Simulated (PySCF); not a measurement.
C2H4Cl2InN, neutral, multiplicity 1. Atoms are numbered in the order given.

```xyz
10

In    -0.7751     0.3575     0.1754
H     -2.3495    -0.1704     0.5809
Cl     0.6868     1.2808     1.7907
Cl    -0.2299     1.1020    -2.0038
C      2.3115    -3.4346    -0.4294
C      1.2818    -2.4434    -0.2099
N      0.4676    -1.6466    -0.0371
H      3.0388    -3.3998     0.3942
H      2.8281    -3.2230    -1.3767
H      1.8638    -4.4373    -0.4767
```
Charge 0, spin multiplicity 1.

Coordinates come from a PBE0-D3(BJ)/def2-SVP optimisation. The structure was generated by enumeration; whether it is a known compound was not checked. The def2 effective core potentials stand for the cores of In; spin–orbit coupling is left out.

These are PBE/def2-TZVP in PySCF values and carry that method's errors.

ESP charges are fitted to the potential on shells at 1.4 to 2.0 van der Waals radii. Atomic charges (e):

```
atom  ESP fit  Mulliken
----  -------  --------
In1      0.55      0.71
H2      -0.11     -0.09
Cl3         …     -0.41
Cl4         …     -0.41
C5          …     -0.24
C6          …     -0.09
N7      -0.34      0.00
H8       0.25      0.18
H9       0.25      0.18
H10      0.24      0.18
```

**Question.** Complete the blanks. (Estimate from the structure and the level; the computed values follow.)

**Answer.** 
- Cl3, ESP fit: -0.33
- Cl4, ESP fit: -0.33
- C5, ESP fit: -0.66
- C6, ESP fit: 0.48
